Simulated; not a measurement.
C$_{2}$H$_{4}$AlB, SMILES `[BH]1C=[CH][AlH]1`. Charge 0, multiplicity 1.

```xyz
8

B    -0.8524   -0.1706   -0.9614
C     0.6565   -0.1047   -0.6776
C     0.8102   -0.2399    0.6805
Al   -0.9598    0.4970    0.9947
H    -1.3664   -0.6710   -1.9143
H     1.4892   -0.1581   -1.3836
H     1.7437   -0.5920    1.1183
H    -1.5209    1.4393    2.1434
```

(1) What are the harmonic wavenumbers in cm⁻¹ at PBE0-D4/def2-TZVP (finite differences of forces, unscaled)? (An estimate is asked.)

(2) Is this a minimum?

(3) Give the ideal-gas thermochemistry at 298.15 K and 1 bar (rigid rotor, harmonic oscillator; point group C1, symmetry number 1).

(4) And at 400, 500, 600, 800 and 1000 K?

Results:

(1) Computed: 167, 335, 479, 541, 611, 665, 746, 817, 894, 1004, 1013, 1081, 1293, 1442, 1913, 2655, 3089, 3143.

(2) Yes, all 18 modes are real.

(3) Zero-point energy 130.9 kJ/mol; H(298) − E = 146.2 kJ/mol; entropy 290.7 J/(mol·K), of which translation 161.1, rotation 101.8, vibration 27.8; G(298) − E = 59.5 kJ/mol.

(4) 
```csv
T (K),H − E (kJ/mol),S (J/mol/K),G − E (kJ/mol)
400,155.2,316.6,28.6
500,165.7,339.9,-4.2
600,177.3,361.1,-39.3
800,203.3,398.3,-115.3
1000,231.8,430.1,-198.3
```

Wall times of runs on this molecule (8 atoms): PBE0-D4/def2-TZVP relaxation, 16 s; PBE0-D4/def2-TZVP vibrational analysis, 57 s. They ran on 2 threads of Intel Xeon Platinum 8581C. The hosts were shared with other jobs. The program was a development build.
